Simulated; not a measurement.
Reactions of CH$_{8}$AlB$_{2}$N (`CB[BH][AlH][NH2]`).

Program: an electronic-structure code. Geometries: PBE0-D4/def2-TZVP. ΔE: electronic, gas phase. CCSD(T)/CBS adds triple-zeta CCSD(T) − MP2 to the extrapolated MP2 energy (def2 sets, frozen cores). This one scheme is used for every species. Functionals use def2-TZVPP. One conformer a species, not always the lowest. Close contacts that the SMILES don't draw, and that count in the energies: H···B 1.32 Å in `CB[BH][AlH][NH2]`.

```
                                                                  reaction  CCSD(T)/CBS(def2) (eV)
                       `CB[BH][AlH][NH2]` + H₂O → `[NH2][AlH][OH]` + `BBC`                   -0.92
                       `CB[BH][AlH][NH2]` + HCl → `[NH2][AlH][Cl]` + `BBC`                       ?
                   `CB[BH][AlH][NH2]` + `C=N` → `C=N[BH][AlH][NH2]` + `BC`                   -0.67
                      `CB[BH][AlH][NH2]` + `BO` → `B[O][AlH][NH2]` + `BBC`                       ?
`CB[BH][AlH][NH2]` + `O[SiH2][SiH3]` → `[NH2][AlH][O][SiH2][SiH3]` + `BBC`                   -1.24
                      `CB[BH][AlH][NH2]` + CH₃OH → `CBBOC` + `[NH2][AlH2]`                   -0.87
                         `CB[BH][AlH][NH2]` + NH₃ → `CBBN` + `[NH2][AlH2]`                   -0.82
                     `CB[BH][AlH][NH2]` + `C#C` → `C#CBBC` + `[NH2][AlH2]`                   -0.10
                       `CB[BH][AlH][NH2]` + H–F → `[NH2][AlH][BH]F` + `BC`                   -0.62
                         `CB[BH][AlH][NH2]` + H₂O → `CBBO` + `[NH2][AlH2]`                       ?
```

Task: Fill in the missing values. (Estimate.)

Result: Computed: `CB[BH][AlH][NH2]` + HCl → `[NH2][AlH][Cl]` + `BBC`: -1.28 eV; `CB[BH][AlH][NH2]` + `BO` → `B[O][AlH][NH2]` + `BBC`: -0.94 eV; `CB[BH][AlH][NH2]` + H₂O → `CBBO` + `[NH2][AlH2]`: -0.75 eV.

Largest T1 diagnostic: 0.017, for `C=N[BH][AlH][NH2]`.

Wall times of runs on species here (2 to 13 atoms): PBE0-D4/def2-TZVPP single point (23 runs), 0.15 to 7.5 s each on 2 to 4 threads; CCSD(T)/def2-TZVPP single point (23 runs), 0.25 s to 9.9 min each on 2 to 4 threads, plus one NVIDIA H100 GPU for one of the runs; PBE0-D4/def2-TZVP relaxation (23 runs), 0.65 s to 2 min each on 2 to 4 threads; PBE0-D4/def2-TZVP vibrational analysis (22 runs), 0.8 s to 7.4 min each on 2 to 4 threads. They ran on various AMD EPYC, Arm Neoverse and Intel Xeon processors (where recorded). Some hosts and some GPUs were shared, so the times are rough. The program was a development build.
